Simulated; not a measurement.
The numbers below are computed, except where a source is named.
Ac+, 88 electrons, occupied as [Rn] 7s2 (the NIST ground configuration).

Code: a radial shooting solver on a logarithmic mesh with Libxc functionals. Model: non-relativistic Kohn-Sham, r2SCAN, spin-unpolarised, spherical densities, point nucleus; meta-GGA in the generalised Kohn-Sham scheme; relativity is left out, which matters for an element this heavy.

Energy parts (hartree):
part                       energy
total                 -23726.4782
kinetic                23721.5437
electron-nucleus      -56271.1614
Hartree                 9235.8864
exchange-correlation    -412.7468

Orbitals (lengths in bohr, moments of r in powers of bohr; r(90%) holds 90 % of the orbital's charge):
\begin{tabular}{lrrrrr}
orbital & occ. & eigenvalue (hartree) & r(90%) & <r> & <1/r> \\ \hline
1s & 2 & -3449.078 & 0.0302 & 0.01700 & 88.43 \\
2s & 2 & -594.9564 & 0.109 & 0.07122 & 20.95 \\
2p & 6 & -574.6393 & 0.0969 & 0.06010 & 20.98 \\
3s & 2 & -148.5096 & 0.259 & 0.1777 & 8.230 \\
3p & 6 & -138.6789 & 0.251 & 0.1688 & 8.183 \\
3d & 10 & -120.3466 & 0.226 & 0.1466 & 8.121 \\
4s & 2 & -36.99004 & 0.543 & 0.3815 & 3.700 \\
4p & 6 & -32.48649 & 0.550 & 0.3819 & 3.616 \\
4d & 10 & -24.13128 & 0.562 & 0.3804 & 3.454 \\
4f & 14 & -12.66800 & 0.577 & 0.3721 & 3.197 \\
5s & 2 & -8.17337 & 1.13 & 0.8030 & 1.675 \\
5p & 6 & -6.48199 & 1.20 & 0.8417 & 1.584 \\
5d & 10 & -3.56603 & 1.39 & 0.9513 & 1.379 \\
6s & 2 & -1.50115 & 2.54 & 1.795 & 0.7155 \\
6p & 6 & -1.03055 & 2.87 & 2.006 & 0.6367 \\
7s & 2 & -0.31046 & 6.21 & 4.399 & 0.2807 \\
\end{tabular}

The highest occupied level is 7s at -8.448 eV. For comparison, the ionisation energy in NIST's Atomic Spectra Database is 11.75 eV (semi-empirical). In exact Kohn-Sham theory the highest level is minus the ionisation energy, but local and semilocal functionals leave it too shallow, through self-interaction and a potential that decays too fast; potentials with the right tail come closer. The electron density at the nucleus is 5.082e+05 e/bohr^3. Virial ratio -V/T = 2.00021.

The run behind this needed 0.1 s (wall time) on one thread (processor not recorded).
